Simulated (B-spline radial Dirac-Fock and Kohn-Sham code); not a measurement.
**Compton profile of Ac⁶⁶⁺**

System: actinium as Ac⁶⁶⁺ in the configuration [Ar] 3d5.

The run's input, task.json:

```json
{"items": [{
  "Z": 89,
  "q": 66,
  "cfg": [[1, 0, 2], [2, 0, 2], [2, 1, 6], [3, 0, 2], [3, 1, 6], [3, 2, 5]],
  "A": 227,
  "rrms": 5.6697,
  "do": ["scatter"],
  "s": [0.0, 0.08, 0.09, 0.11, 0.14, 0.17, 0.2, 0.25, 0.3, 0.36, 0.44, 0.54, 0.65, 0.79, 0.96, 1.17, 1.42, 1.73, 2.1, 2.55, 3.1, 3.77, 4.59],
  "pz": [0, 0.1, 0.2, 0.3, 0.4, 0.5, 0.6, 0.8, 1.0, 1.2, 1.4, 1.6, 1.8, 2.0, 2.5, 3.0, 4.0, 5.0, 7.0, 10.0, 15.0, 20.0, 30.0, 40.0, 60.0, 100.0],
  "hv_scatter": [2000, 8047.8, 10000, 30000, 50000, 100000, 500000, 1000000]
}]}
```

Command: `python xray_run.py task.json out`

Level of theory: the impulse approximation on Dirac-Fock densities; a radial B-spline solver. pz is in atomic units of momentum; subshell profiles are per electron, for a selection of subshells; open shells are spread over both j values by their weights.

| pz | J total | J 2p1/2 | J 2p3/2 | J 3s1/2 | J 3d5/2 |
| --- | --- | --- | --- | --- | --- |
| 0 | 0.6106 | 0.0134 | 0.0157 | 0.0574 | 0.0244 |
| 0.8 | 0.6093 | 0.0134 | 0.0157 | 0.0568 | 0.0244 |
| 1 | 0.6086 | 0.0134 | 0.0157 | 0.0565 | 0.0244 |
| 1.2 | 0.6077 | 0.0134 | 0.0157 | 0.0561 | 0.0244 |
| 1.4 | 0.6066 | 0.0134 | 0.0157 | 0.0556 | 0.0244 |
| 1.6 | 0.6053 | 0.0134 | 0.0157 | 0.0551 | 0.0244 |
| 1.8 | 0.6039 | 0.0134 | 0.0157 | 0.0545 | 0.0244 |
| 2 | 0.6024 | 0.0134 | 0.0157 | 0.0538 | 0.0244 |
| 2.5 | 0.5977 | 0.0134 | 0.0157 | 0.0518 | 0.0244 |
| 3 | 0.5920 | 0.0134 | 0.0157 | 0.0496 | 0.0244 |
| 4 | 0.5776 | 0.0134 | 0.0157 | 0.0442 | 0.0243 |
| 5 | 0.5592 | 0.0134 | 0.0156 | 0.0383 | 0.0243 |
| 7 | 0.5121 | 0.0133 | 0.0156 | 0.0262 | 0.0241 |
| 10 | 0.4249 | 0.0132 | 0.0153 | 0.0126 | 0.0229 |
| 15 | 0.2841 | 0.0125 | 0.0141 | 0.00519 | 0.0178 |
| 20 | 0.1878 | 0.0113 | 0.0121 | 0.00486 | 0.0111 |
| 30 | 0.09197 | 0.00782 | 0.00737 | 0.00229 | 0.00296 |
| 40 | 0.04907 | 0.00470 | 0.00378 | 0.000529 | 0.000700 |
| 60 | 0.01732 | 0.00147 | 0.000870 | 0.000160 | 5.00e-05 |
| 100 | 0.004104 | 0.000185 | 6.38e-05 | 8.58e-05 | < 1e-6 |

J(0) = 0.6106. The 3p3/2 subshell gives the largest part, 24 %.

Mean momentum ⟨p⟩ by subshell (a.u.): 1s1/2 105, 2s1/2 37.5, 2p1/2 48.7, 2p3/2 40.0, 3s1/2 19.7, 3p1/2 23.3, 3p3/2 20.8, 3d3/2 24.8, 3d5/2 24.0.

Values without a named source are computed, but for edge energies of neutral atoms, which are taken from tables.
